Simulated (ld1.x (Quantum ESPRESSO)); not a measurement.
## manganese (Mn) ultrasoft: all-electron and pseudo phase curves

- Element: Mn
- Generator: ld1.x (Quantum ESPRESSO) 7.5
- Type: ultrasoft
- Functional: PBE
- Relativity: scalar-relativistic
- Frozen core: [Ne]
- Valence charge: 15
- Reference configuration: 3s2 3p6 3d5 4s1 4p1
- Partial waves: 3s (bound): rcut 1.40, rcutus 1.85 bohr; 4s (bound): rcut 1.40, rcutus 1.85 bohr; 3p (bound): rcut 1.25, rcutus 1.55 bohr; 4p (bound): rcut 1.25, rcutus 1.55 bohr; 3d (bound): rcut 1.65, rcutus 2.00 bohr; 3d channel at -0.15 Ry: rcut 1.65, rcutus 2.00 bohr
- Local potential: all-electron potential smoothed inside 1.15 bohr (lloc = -1)
- Core correction: a·sin(br)/r model core inside 0.70 bohr
- Augmentation charge: PSQ, radius 1.05 bohr

The phase is arctan(r·u′/u) with u = r·R(r), unwrapped; energies in Ry, scanned from -8 to 5 Ry. A pole is an energy at which the radial function vanishes at the test radius. The pseudo phase is shifted by a multiple of π to meet the all-electron one at the reference energy, and phase errors are pseudo minus all-electron; the curves can meet again beyond the range given. Levels narrower than the energy grid can be missing from the lists of poles.

Problem. For each channel, where are the poles, and over which energies does the pseudopotential scatter like the atom?

Solution.

```
channel  radius (bohr)  reference energy (Ry)  poles, all-electron       poles, pseudo  unbroken range about the reference energy with phases within 0.05 rad  phase error 1 Ry above the reference energy (rad)
      s           2.20                  -0.45          -6.39, 3.45         -6.39, 3.40                                                        the whole range                                             -0.002
      p           2.20                  -0.16          -4.05, 4.63  -4.05, -3.32, 3.70                                                            -3.1 to 0.9                                             -0.044
      d           2.20                  -0.61                -0.29               -0.29                                                        the whole range                                             -0.000
```

The ghost test of this file was not conclusive. Its overlap operator is not positive definite in a basis up to 400 Ry (lowest eigenvalue s -0.08, p -1.96), so the file is unfit for use: the generalised eigenproblem breaks down once the basis is large enough, and its test numbers describe a broken file.

Phases in the p channel:

| E (Ry) | all-electron | pseudo |
| --- | --- | --- |
| -8.00 | 1.398 | 4.541 |
| -7.76 | 1.395 | 4.538 |
| -7.52 | 1.391 | 4.534 |
| -7.28 | 1.388 | 4.531 |
| -7.04 | 1.384 | 4.527 |
| -6.80 | 1.379 | 4.523 |
| -6.56 | 1.375 | 4.518 |
| -6.32 | 1.369 | 4.513 |
| -6.08 | 1.363 | 4.507 |
| -5.84 | 1.357 | 4.501 |
| -5.60 | 1.348 | 4.493 |
| -5.36 | 1.339 | 4.484 |
| -5.12 | 1.325 | 4.472 |
| -4.88 | 1.306 | 4.454 |
| -4.64 | 1.271 | 4.421 |
| -4.40 | 1.166 | 4.322 |
| -4.16 | -1.103 | 2.041 |
| -3.92 | -1.681 | 1.469 |
| -3.68 | -1.747 | 1.413 |
| -3.44 | -1.777 | 1.418 |
| -3.20 | -1.798 | -1.905 |
| -2.96 | -1.816 | -1.845 |
| -2.72 | -1.833 | -1.850 |
| -2.48 | -1.850 | -1.862 |
| -2.24 | -1.868 | -1.878 |
| -2.00 | -1.888 | -1.896 |
| -1.76 | -1.910 | -1.917 |
| -1.52 | -1.936 | -1.942 |
| -1.28 | -1.967 | -1.971 |
| -1.04 | -2.004 | -2.007 |
| -0.80 | -2.050 | -2.052 |
| -0.56 | -2.109 | -2.110 |
| -0.32 | -2.186 | -2.187 |
| -0.08 | -2.292 | -2.292 |
| 0.16 | -2.440 | -2.442 |
| 0.40 | -2.654 | -2.663 |
| 0.64 | -2.953 | -2.978 |
| 0.88 | -3.318 | -3.366 |
| 1.12 | -3.670 | -3.733 |
| 1.36 | -3.943 | -4.009 |
| 1.60 | -4.135 | -4.199 |
| 1.84 | -4.269 | -4.330 |
| 2.08 | -4.365 | -4.423 |
| 2.32 | -4.436 | -4.494 |
| 2.56 | -4.491 | -4.549 |
| 2.80 | -4.535 | -4.593 |
| 3.04 | -4.571 | -4.630 |
| 3.28 | -4.601 | -4.663 |
| 3.52 | -4.626 | -4.692 |
| 3.76 | -4.649 | -4.718 |
| 4.00 | -4.668 | -4.744 |
| 4.24 | -4.686 | -4.769 |
| 4.48 | -4.703 | -4.794 |
| 4.72 | -4.718 | -4.820 |
| 4.96 | -4.732 | -4.848 |

The run behind this needed 2.4 s on one thread (processor not recorded).
